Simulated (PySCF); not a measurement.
## Rf⁸⁴⁺ (rutherfordium, charge +84) across methods

[Ar] 3d2, high-spin 3F determinant. All numbers are calculated (PySCF 2.14, the spin-free X2C one-electron Hamiltonian (Gaussian nucleus), in an even-tempered Gaussian basis (16 s from 32 bohr⁻², ratio 2.5; 13 p from 42 bohr⁻², ratio 2.5; 7 d from 42 bohr⁻², ratio 2.5; 4 f from 150 bohr⁻², ratio 2.7; 3 g from 220 bohr⁻², ratio 2.7)). The B2PLYP total includes its PT2 part (frozen core); its orbital energies are those of the SCF part.

```
 method   E (hartree)  mean ε 3p α (eV)  mean ε 3p β (eV)  mean ε 3d α (eV)  Σ⟨r²⟩ (bohr²)   ⟨S²⟩
    UHF  -29475.65099          -13179.4          -13138.6          -11994.7         0.1811  2.000
    PBE     -29483.26          -13063.7          -13044.8          -11886.5         0.1811  2.000
r2SCAN0     -29480.33          -13102.4          -13075.8          -11921.8         0.1811  2.000
   PBE0     -29481.60          -13093.2          -13068.8          -11913.9         0.1811  2.000
 B2PLYP     -29480.55          -13125.6          -13095.0          -11944.7         0.1811  2.000
 r2SCAN     -29481.55          -13076.3          -13054.2          -11897.1         0.1811  2.000
    LDA     -29460.45          -13060.0          -13040.7          -11881.5         0.1812  2.000
```

Spin-orbit coupling is strong in this species (close to jj coupling), so the high-spin LS determinant is a model state, not a physical level.
